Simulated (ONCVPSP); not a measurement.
Am: what ONCVPSP 4.0.1 does with a changed input

Command:

```bash
oncvpsp.x < Am.dat > Am.out
```

Input:

```
# ATOM AND REFERENCE CONFIGURATION
# atsym  z   nc   nv     iexc    psfile
  Am 95.00   13    5  -116133      upf
#
#   n    l    f
    1    0    2.00
    2    0    2.00
    2    1    6.00
    3    0    2.00
    3    1    6.00
    3    2   10.00
    4    0    2.00
    4    1    6.00
    4    2   10.00
    4    3   14.00
    5    0    2.00
    5    1    6.00
    5    2   10.00
    5    3    7.00
    6    0    2.00
    6    1    6.00
    6    2    1.00
    7    0    1.00
#
# PSEUDOPOTENTIAL AND OPTIMIZATION
# lmax
    3
#
#   l,   rc,      ep,       ncon, nbas, qcut
    0    2.40    0.00    4    9    4.80
    1    1.60    0.00    4    8    5.20
    2    4.00    0.00    3    7    4.40
    3    1.50    0.00    5    9   12.10
#
# LOCAL POTENTIAL
# lloc, lpopt,  rc(5),   dvloc0
    3    5    1.50    0.00
#
# VANDERBILT-KLEINMAN-BYLANDER PROJECTORs
# l, nproj, debl
    0    2    1.10
    1    2    2.80
    2    1    3.30
    3    0    2.10
#
# MODEL CORE CHARGE
# icmod, fcfact, rcfact
    1    0.45    0.00
#
# LOG DERIVATIVE ANALYSIS
# epsh1, epsh2, depsh
   -3.00    5.00    0.02
#
# OUTPUT GRID
# rlmax, drl
    6.00    0.00
#
# TEST CONFIGURATIONS
# ncnf
    4
# nvcnf
#   n    l    f
    5
    5    3    7.00
    6    0    2.00
    6    1    6.00
    6    2    0.00
    7    0    2.00
#
    5
    5    3    7.00
    6    0    2.00
    6    1    6.00
    6    2    0.00
    7    0    1.00
#
    5
    5    3    7.00
    6    0    2.00
    6    1    6.00
    6    2    0.00
    7    0    0.00
#
    5
    5    3    7.00
    6    0    2.00
    6    1    6.00
    6    2    0.00
    7    0    1.50
#
```

This is an input that runs to its end, with one change: drl set to zero. The unchanged file is no sound one. Note: ghosts flagged at negative energy: s at -200.7 eV, d at -25.4 eV, p at -15.3 eV; no localised positive-energy state flagged. A true bound ghost makes a file unfit for plane-wave use.

Question: How does the run end?

Answer: The program refuses the input: "test_data: must have drl > 0.0".

```
ONCVPSP  (Optimized Norm-Conservinng Vanderbilt PSeudopotential)
scalar-relativistic version 4.0.1

test_data: must have drl > 0.0
ERROR: test_data found   1 ERROR; stopping
```
